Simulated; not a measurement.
Results of a calculation; reference values are marked as such.
The dubnium anion Db- inside a hard spherical wall (all orbitals vanish at R), configuration held at [Rn] 5f14 6d4 7s2 and not refilled when levels cross. Level of theory: scalar-relativistic Kohn-Sham, r2SCAN, spin-polarised, spherical densities, finite nucleus; open shells are filled with parallel spins first (spin-orbit coupling, left out, can overturn this in heavy ions); meta-GGA in the generalised Kohn-Sham scheme; Fermi nuclear charge, rms radius 5.96 fm (estimated from 0.836 A^(1/3) + 0.57 fm) (a radial shooting solver on a logarithmic mesh with Libxc functionals). Eigenvalues in eV for spin up, with the zero of energy where the potential of the charges vanishes at infinity; a dash marks a level that is unbound or too diffuse for the functional's potential to be trusted. A positive occupied level is held by the wall or, in an anion where self-interaction has pushed it up, behind a barrier. The pressure on the wall is -dE/dV.

| R (bohr) | E (hartree) | kinetic (hartree) | e(6p) | e(5f) | e(7s) | e(6d) | e(7p, empty) | e(7d, empty) | pressure (GPa) |
|---|---|---|---|---|---|---|---|---|---|
| 15 | -39453.1836 | 49661.768 | -31.961 | -17.336 | -1.850 | 2.066 | 2.579 | 3.880 | 0.00366 |
| 10 | -39453.1766 | 49661.792 | -31.368 | -16.729 | -1.435 | 2.565 | 3.485 | 7.132 | 0.103 |
| 8 | -39453.1562 | 49661.893 | -30.484 | -15.820 | -0.813 | 3.311 | 4.637 | 10.555 | 0.746 |
| 7 | -39453.1238 | 49662.049 | -29.528 | -14.828 | -0.106 | 4.124 | 5.895 | 13.700 | 2.34 |
| 6 | -39453.0426 | 49662.412 | -27.834 | -13.044 | 1.285 | 5.610 | 8.315 | 19.024 | 8.25 |
| 3 | -39449.1510 | 49677.637 | -7.214 | 10.347 | 37.992 | 30.959 | 65.225 | 104.87 | 1620 |
| 2 | -39426.5861 | 49763.692 | 46.227 | 62.223 | 175.15 | 105.86 | 241.27 | 318.56 | 35600 |
| 1.5 | -39355.7786 | 50010.568 | 177.13 | 154.79 | 478.46 | 277.17 | 595.88 | 713.38 | 295000 |

Time and hardware: 8 timed runs behind this took 0.24 to 0.32 s of wall time each (median 0.27 s), on one thread (processor not recorded).
